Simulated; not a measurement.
Species: Es46+. Configuration: [Ar] 3d10 4s2 4p5 4d10 4f8 (not the ground configuration). All-electron calculation, Dirac Kohn-Sham, LDA (Slater exchange, Perdew-Wang correlation), spin-unpolarised, spherical densities, point nucleus; open shells fill j = l - 1/2 first. Program: a radial shooting solver on a logarithmic mesh with Libxc functionals.

Normalised radial functions P(r) = r R(r) (large component), r in bohr:

```
   r/bohr * 4p3/2, o 4d3/2 (the largest magnitude, 2.06, reaches the edge; | marks zero, & curves that meet)
 0.001816                             &
 0.002666                             o*
 0.003883                             o*
 0.005701                             o *
  0.00837                             o   *
  0.01229                             |o     *
   0.0179                             | o       *
  0.02628                             |    o      *
  0.03858                             |        o*
  0.05618                             |*             o
  0.08249                *            |                o
   0.1211             *               |       o
   0.1778                 o           |   *
    0.259  o                          |                         *
   0.3802        o                    |                     *
   0.5582                       o     |     *
   0.8129                            o*
    1.193                             &
```

4p3/2: eigenvalue -3052.5 eV, 2 radial nodes at r = 0.0578, 0.167 bohr, <r> = 0.304 bohr, 90 % of the charge inside 0.435 bohr. 4d3/2: eigenvalue -2770.4 eV, 1 radial node at r = 0.144 bohr, <r> = 0.293 bohr, 90 % of the charge inside 0.430 bohr.

The calculation behind this took 0.15 s on one thread (processor not recorded).
